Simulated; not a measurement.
Geometry optimisation, DFT PBE, scalar-relativistic, plane waves, PAW.

The input (input.yaml):

```yaml
accuracy: low
crystal:
  lattice:
    - [6.851285, 0.0, 0.0]
    - [0.0, 6.851285, 0.0]
    - [0.0, 0.0, 6.851285]
  atoms:
    - { symbol: C, position: [0.601727, 0.6701836, -0.0025155] }
    - { symbol: O, position: [0.5099825, 0.5171777, 0.1038192] }
    - { symbol: H, position: [0.7572404, 0.6592636, 0.0288844] }
    - { symbol: H, position: [0.3710776, 0.5247342, 0.0774934] }
    - { symbol: H, position: [0.5806136, 0.6554587, -0.1605095] }
    - { symbol: H, position: [0.5506994, 0.814893, 0.0430923] }
    - { symbol: C, position: [0.2837649, 0.1082352, 0.4292473] }
    - { symbol: O, position: [0.3114835, 0.2654982, 0.2964506] }
    - { symbol: H, position: [0.1386473, 0.1274241, 0.4913949] }
    - { symbol: H, position: [0.440305, 0.2506819, 0.2396154] }
    - { symbol: H, position: [0.2895153, -0.0342984, 0.3566125] }
    - { symbol: H, position: [0.3906886, 0.1097915, 0.5483673] }
    - { symbol: C, position: [-0.012778, 0.7914325, 0.8790514] }
    - { symbol: O, position: [0.1566424, 0.7831596, 0.7592048] }
    - { symbol: H, position: [-0.1356619, 0.7544247, 0.7851387] }
    - { symbol: H, position: [0.2677383, 0.8158002, 0.8406727] }
    - { symbol: H, position: [-0.0072245, 0.6860258, 0.9993979] }
    - { symbol: H, position: [-0.0372629, 0.9375929, 0.9395687] }
    - { symbol: C, position: [0.6199467, 0.3022291, 0.7392713] }
    - { symbol: O, position: [0.6226067, 0.094595, 0.7352804] }
    - { symbol: H, position: [0.4667834, 0.3449112, 0.7362867] }
    - { symbol: H, position: [0.7582039, 0.0539569, 0.737867] }
    - { symbol: H, position: [0.6865817, 0.3612585, 0.8723127] }
    - { symbol: H, position: [0.6930688, 0.3663427, 0.6121206] }
    - { symbol: C, position: [0.8067176, 0.790824, 0.381449] }
    - { symbol: O, position: [0.6235097, 0.8809049, 0.4195966] }
    - { symbol: H, position: [0.8756249, 0.7682593, 0.5229843] }
    - { symbol: H, position: [0.559997, 0.9021177, 0.2948533] }
    - { symbol: H, position: [0.7907001, 0.6487371, 0.3094807] }
    - { symbol: H, position: [0.9024547, 0.8832344, 0.2924578] }
    - { symbol: C, position: [0.1030483, 0.3404996, 0.838326] }
    - { symbol: O, position: [0.245196, 0.1917845, 0.8668354] }
    - { symbol: H, position: [0.0596832, 0.3320154, 0.6855611] }
    - { symbol: H, position: [0.2855361, 0.1972441, 1.0024363] }
    - { symbol: H, position: [-0.0268177, 0.3186074, 0.929322] }
    - { symbol: H, position: [0.1617088, 0.4867587, 0.8664668] }
basis:
  ecutwfc: 420.0
kpoints:
  mp_grid: { grid: [1, 1, 1] }
hamiltonian:
  xc: pbe
scf:
  occupations: { method: fermi_dirac, width: 0.02 }
  lower_state_search: "off"
relax:
  f_tol: 0.3
  max_steps: 15
  adjacent_minimum: "off"
output:
  write_density: true
  write_potential: true
  elf: true
  volumetric_format: npy
```

Run as:

```bash
$ dft run input.yaml --threads 1 --pin off --max-ram 3072MiB --backend cpu --events-out ev --progress --plain --runs-dir out
```

Where does it end, and by what steps?

It did not converge within its limit. The force dipped under the threshold on the way, but the program's further checks kept it going. Limits of this set-up: coarse k mesh, low accuracy level. After 14 steps the energy has fallen by 2.684 eV; H28 moved furthest, 1.87 Å.

| step | energy less start (eV) | largest force component (eV/Å) | accepted |
| --- | --- | --- | --- |
| 0 | 0.0000 | 0.742 | yes |
| 1 | -0.6869 | 1.115 | yes |
| 2 | -1.0169 | 2.046 | yes |
| 3 | -1.3282 | 1.017 | yes |
| 4 | -1.5532 | 0.745 | yes |
| 5 | -1.7273 | 0.881 | yes |
| 6 | -1.8972 | 0.980 | yes |
| 7 | -2.0687 | 1.173 | yes |
| 8 | -2.2216 | 0.971 | yes |
| 9 | -2.3634 | 1.036 | yes |
| 10 | -2.4591 | 0.355 | yes |
| 11 | -2.5454 | 0.248 | yes |
| 12 | -2.6007 | 0.351 | yes |
| 13 | -2.6479 | 0.583 | yes |
| 14 | -2.6843 | 0.621 | yes |

```xyz
36
Lattice="6.8513 0.0000 0.0000 0.0000 6.8513 0.0000 0.0000 0.0000 6.8513" Properties=species:S:1:pos:R:3
C 3.578 4.605 0.551
O 2.996 4.220 1.828
H 4.539 4.055 0.464
H 2.058 4.525 1.843
H 2.911 4.333 -0.285
H 3.777 5.704 0.506
C 1.800 0.662 2.391
O 1.915 1.724 1.434
H 0.762 0.277 2.339
H 2.550 2.418 1.751
H 2.510 -0.165 2.162
H 1.996 1.017 3.416
C 0.180 5.561 6.437
O 1.216 5.671 5.474
H -0.633 4.935 6.044
H 1.456 6.645 5.452
H 0.542 5.085 7.372
H -0.247 6.545 6.685
C 4.531 1.922 4.184
O 4.881 0.863 5.053
H 3.438 2.112 4.180
H 4.674 -0.004 4.615
H 5.012 2.846 4.545
H 4.873 1.739 3.140
C 5.831 5.115 3.030
O 4.692 5.189 3.916
H 6.725 5.322 3.634
H 3.922 4.897 3.378
H 5.922 4.106 2.579
H 5.754 5.866 2.217
C 0.874 2.452 5.323
O 1.779 1.398 5.652
H 0.540 2.300 4.290
H 1.955 1.477 6.632
H -0.019 2.423 5.968
H 1.365 3.439 5.388
```

Time of the run: 28 s on 1 thread of AMD EPYC 7R13 Processor (Zen 3), with other jobs on the host, peak memory 0.44 GiB.
